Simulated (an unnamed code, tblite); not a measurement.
Cost and result up the ladder for GeEtBr3 (C₂H₅Br₃Ge) (11 atoms). The state is a singlet with charge 0. Geometry: PBE-D4/def2-SVP.

Cartesian coordinates in Å:
```
Ge -1.088 -0.933 0.058
C -0.038 0.635 -0.494
C 1.307 0.730 0.223
H -0.693 1.508 -0.295
H 0.069 0.539 -1.595
H 1.863 1.627 -0.119
H 1.179 0.812 1.321
H 1.941 -0.156 0.021
Br -1.503 -0.865 2.346
Br 0.084 -2.890 -0.405
Br -3.122 -1.006 -1.063
```

The unnamed code on 2 threads of AMD EPYC 7R13 on a shared host and a share (18 GiB) of an NVIDIA H100 80GB HBM3; xTB runs through tblite. Times are rough, summed over both states, and most runs start from the orbitals of an earlier one. PBE0-D4/def2-TZVP serves as the yardstick here, not as an exact answer. The other state is a triplet.

The xTB rows come from tblite. HOMO above LUMO, or a gap near zero within one spin, warns that the state may not be the lowest or that an electron is smeared out.

xTB has no spin-polarisation term.

```tsv
level	functions	wall time	vertical triplet (eV)	difference from PBE0-D4/def2-TZVP (eV)	remarks
GFN1-xTB	54	–	4.69	-0.14	–
GFN2-xTB	49	–	4.24	-0.59	–
PBE-D4/def2-TZVP	284	4.9 s	4.26	-0.57	gap within one spin near zero (triplet)
r2SCAN-D4/def2-TZVP	284	7.6 s	4.54	-0.29	gap within one spin near zero (triplet)
PBE0-D4/def2-TZVP (with forces)	284	12 s	4.83	0.00	–
```
